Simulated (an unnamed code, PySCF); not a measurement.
Ga(H)2(NMe2) (C2H8GaN), SMILES [GaH2][N](C)C. Atoms are numbered in the order given.

```xyz
12

Ga     0.0000     0.0000     1.0415
H      0.0004     1.3977     1.7390
H     -0.0006    -1.3977     1.7390
N      0.0000     0.0000    -0.7776
C      0.0001    -1.2095    -1.5734
C      0.0000     1.2095    -1.5734
H     -0.8910    -1.2682    -2.2299
H      0.8911    -1.2680    -2.2300
H      0.0002    -2.1007    -0.9269
H      0.8910     1.2681    -2.2300
H     -0.8911     1.2681    -2.2299
H      0.0000     2.1007    -0.9269
```
Charge 0, spin multiplicity 1.

Coordinates come from a ωB97X-D3(BJ)/def2-SVP optimisation. The structure was generated by enumeration; whether it is a known compound was not checked.

Two levels are set side by side: PBE-D3(BJ)/def2-SVP (unnamed code) and ωB97X-D3(BJ)/def2-SVP (PySCF). Each level has its own optimised geometry; the coordinates shown are those of the second. Frequencies come from the Hessian of PySCF at each geometry. Differences are taken from unrounded values.

```json
[
 {"quantity": "mean bond length (Å)", "ωB97X-D3(BJ)": "1.316"},
 {"quantity": "bond Ga1–N4 (Å)", "ωB97X-D3(BJ)": "1.819"},
 {"quantity": "bond N4–C5 (Å)", "ωB97X-D3(BJ)": "1.448"},
 {"quantity": "bond N4–C6 (Å)", "ωB97X-D3(BJ)": "1.448"},
 {"quantity": "bond Ga1–H2 (Å)", "ωB97X-D3(BJ)": "1.562"},
 {"quantity": "bond Ga1–H3 (Å)", "ωB97X-D3(BJ)": "1.562"},
 {"quantity": "bond C5–H7 (Å)", "ωB97X-D3(BJ)": "1.108"},
 {"quantity": "bond C5–H8 (Å)", "ωB97X-D3(BJ)": "1.108"},
 {"quantity": "bond C5–H9 (Å)", "ωB97X-D3(BJ)": "1.101"},
 {"quantity": "bond C6–H10 (Å)", "ωB97X-D3(BJ)": "1.108"},
 {"quantity": "bond C6–H11 (Å)", "ωB97X-D3(BJ)": "1.108"},
 {"quantity": "bond C6–H12 (Å)", "ωB97X-D3(BJ)": "1.101"},
 {"quantity": "highest harmonic wavenumber (cm⁻¹)", "ωB97X-D3(BJ)": "3149"},
 {"quantity": "mean harmonic wavenumber (cm⁻¹)", "ωB97X-D3(BJ)": "1413"},
 {"quantity": "zero-point energy (kcal/mol)", "ωB97X-D3(BJ)": "60.59"}
]
```

What does PBE-D3(BJ) give, and how far is it from ωB97X-D3(BJ)? (An estimate is asked for; the answer gives what the named calculation found.)


| quantity | PBE-D3(BJ) | PBE-D3(BJ) minus ωB97X-D3(BJ) |
|---|---|---|
| mean bond length (Å) | 1.324 | 0.009 |
| bond Ga1–N4 (Å) | 1.842 | 0.023 |
| bond N4–C5 (Å) | 1.449 | 0.001 |
| bond N4–C6 (Å) | 1.449 | 0.001 |
| bond Ga1–H2 (Å) | 1.572 | 0.010 |
| bond Ga1–H3 (Å) | 1.572 | 0.010 |
| bond C5–H7 (Å) | 1.117 | 0.009 |
| bond C5–H8 (Å) | 1.117 | 0.009 |
| bond C5–H9 (Å) | 1.108 | 0.007 |
| bond C6–H10 (Å) | 1.117 | 0.009 |
| bond C6–H11 (Å) | 1.117 | 0.009 |
| bond C6–H12 (Å) | 1.108 | 0.007 |
| highest harmonic wavenumber (cm⁻¹) | 3051 | -98 |
| mean harmonic wavenumber (cm⁻¹) | 1354 | -59 |
| zero-point energy (kcal/mol) | 58.08 | -2.51 |

Exact exchange shortens and stiffens bonds; PBE has none. Differences between two approximate levels are no errors against the true value.
